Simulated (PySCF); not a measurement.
Here is a job for PySCF.
```python
from pyscf import gto, scf, dft

mol = gto.Mole()
mol.atom = '''
    F     2.27479348   -0.59279848    0.42279714
    C     1.22726971   -0.19312920   -0.16999650
    F     1.40767272    0.15677021   -1.38368016
    C    -0.02232710   -0.14359112    0.46533909
    F    -0.08268116   -0.53174308    1.72323226
    C    -1.21246828    0.28832084   -0.13849328
    F    -1.27655701    0.68646746   -1.34901993
    F    -2.31821091    0.31357021    0.48210449
'''
mol.basis = 'sto-3g'
mol.charge = 1
mol.verbose = 3
mol.build()

mf = dft.RKS(mol)
mf.xc = 'tpssh'
mf.kernel()
```

Q: Estimate the number of basis functions that TPSSH/STO-3G run with PySCF returns for this input.

A: 40

Q: What total energy does TPSSH/STO-3G give?

A: -16454.3780 eV
